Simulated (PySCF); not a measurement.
**Steps of a relaxation of Lu(CH3)3(NH3)**

Lu(CH3)3(NH3) (singlet; a saddle point, relaxed within its symmetry). PySCF 2.14.0, RKS PBE0, Lu def2-SVP with ECP28, C def2-SVP, H def2-SVP, N def2-SVP; non-relativistic Hamiltonian with scalar-relativistic core potentials where named; density fitting; no spin-orbit coupling. Origin of the start: template. Columns: position (Å) and force (eV/Å). Energies are counted from the last step; some of the 16 steps are shown. Forces carry noise of the integration grid, about 0.01 to 0.03 eV/Å.

Run from Python with OMP_NUM_THREADS=4. Where DIIS fails, smearing, a level shift and second-order steps follow.
It took 2.7 min on 4 threads of Arm Neoverse V2, with other jobs on the host, from the converged density of the start.

```xyz
17
step 0  E = 0.221 eV
Lu    0.0146   -0.0146    0.0146     0.63   -0.63    0.59
C     1.3885    1.3593    1.3885    -1.03   -0.78   -1.02
H     2.0178    1.9886    0.7592     0.43    0.39   -0.11
H     0.7592    1.9886    2.0178    -0.11    0.39    0.43
H     2.0178    0.7300    2.0178     0.33   -0.16    0.33
C    -1.3593   -1.3885    1.3885     0.78    1.03   -1.02
H    -1.9886   -2.0178    0.7592    -0.39   -0.43   -0.11
H    -0.7300   -2.0178    2.0178     0.16   -0.33    0.33
H    -1.9886   -0.7592    2.0178    -0.39    0.11    0.43
C     1.3885   -1.3885   -1.3593    -0.98    0.98    0.87
H     1.1787   -1.1787   -2.4082     0.09   -0.09   -0.64
H     2.4374   -1.1787   -1.1495     0.51    0.01   -0.03
H     1.1787   -2.4374   -1.1495    -0.01   -0.51   -0.03
N    -1.3970    1.3970   -1.3970     0.02   -0.02    0.03
H    -2.0102    2.0102   -0.8600    -0.07    0.07    0.10
H    -0.8600    2.0102   -2.0102     0.10    0.07   -0.07
H    -2.0102    0.8600   -2.0102    -0.07   -0.10   -0.07
```

```xyz
17
step 5  E = 0.012 eV
Lu    0.0705   -0.0705    0.0656    -0.03    0.03   -0.02
C     1.3396    1.3861    1.3434    -0.01   -0.02   -0.02
H     2.0231    2.0456    0.7771     0.04    0.04   -0.05
H     0.7714    2.0439    2.0268    -0.06    0.04    0.04
H     1.9987    0.7869    2.0022     0.04   -0.03    0.04
C    -1.3861   -1.3396    1.3434     0.02    0.01   -0.02
H    -2.0456   -2.0231    0.7771    -0.04   -0.04   -0.05
H    -0.7869   -1.9987    2.0022     0.03   -0.04    0.04
H    -2.0439   -0.7714    2.0268    -0.04    0.06    0.04
C     1.3464   -1.3464   -1.3830     0.00    0.00    0.03
H     1.1935   -1.1935   -2.4677    -0.03    0.03   -0.08
H     2.4270   -1.1795   -1.2113     0.07    0.02    0.01
H     1.1795   -2.4270   -1.2113    -0.02   -0.07    0.01
N    -1.3433    1.3433   -1.3443     0.04   -0.04    0.04
H    -1.9544    1.9544   -0.7989     0.00    0.00    0.01
H    -0.7981    1.9546   -1.9556     0.01    0.00    0.00
H    -1.9546    0.7981   -1.9556     0.00   -0.01    0.00
```

```xyz
17
step 10  E = 0.003 eV
Lu    0.1098   -0.1098    0.1042     0.07   -0.07    0.05
C     1.3395    1.4306    1.3429     0.02   -0.01    0.03
H     1.9996    2.0980    0.7511    -0.03   -0.03    0.01
H     0.7385    2.0924    2.0005     0.02   -0.03   -0.03
H     2.0227    0.8852    2.0296    -0.03    0.04   -0.03
C    -1.4306   -1.3395    1.3429     0.01   -0.02    0.03
H    -2.0980   -1.9996    0.7511     0.03    0.03    0.01
H    -0.8852   -2.0227    2.0296    -0.04    0.03   -0.03
H    -2.0924   -0.7385    2.0005     0.03   -0.02   -0.03
C     1.3514   -1.3514   -1.4252     0.01   -0.01   -0.01
H     1.1477   -1.1477   -2.4984     0.00    0.00    0.06
H     2.4426   -1.1908   -1.2987    -0.05    0.00   -0.01
H     1.1908   -2.4426   -1.2987     0.00    0.05   -0.01
N    -1.2815    1.2815   -1.2820    -0.03    0.03   -0.03
H    -1.8895    1.8895   -0.7292     0.00    0.00   -0.01
H    -0.7349    1.8935   -1.8917    -0.01    0.00    0.00
H    -1.8935    0.7349   -1.8917     0.00    0.01    0.00
```

**Question.** Where does the relaxation end?

**Answer.** It converges at step 15 in Cs:
```xyz
17
step 15  E = 0
Lu    0.1492   -0.1492    0.1382
C     1.3414    1.4424    1.3446
H     1.9704    2.1104    0.7223
H     0.7095    2.1067    1.9679
H     2.0454    0.9641    2.0556
C    -1.4424   -1.3414    1.3446
H    -2.1104   -1.9704    0.7223
H    -0.9641   -2.0454    2.0556
H    -2.1067   -0.7095    1.9679
C     1.3575   -1.3575   -1.4375
H     1.1034   -1.1034   -2.4876
H     2.4515   -1.2005   -1.3561
H     1.2005   -2.4515   -1.3561
N    -1.2487    1.2487   -1.2462
H    -1.8543    1.8543   -0.6887
H    -0.7032    1.8620   -1.8550
H    -1.8620    0.7032   -1.8550
```

**Question.** How did the contacts change?

**Answer.** 
| contact | start (Å) | end (Å) |
| --- | --- | --- |
| Lu1–C2 (CH3) | 2.380 | 2.326 |
| Lu1–C6 (CH3) | 2.380 | 2.326 |
| Lu1–C10 (CH3) | 2.380 | 2.325 |
| Lu1–N14 (NH3) | 2.445 | 2.413 |
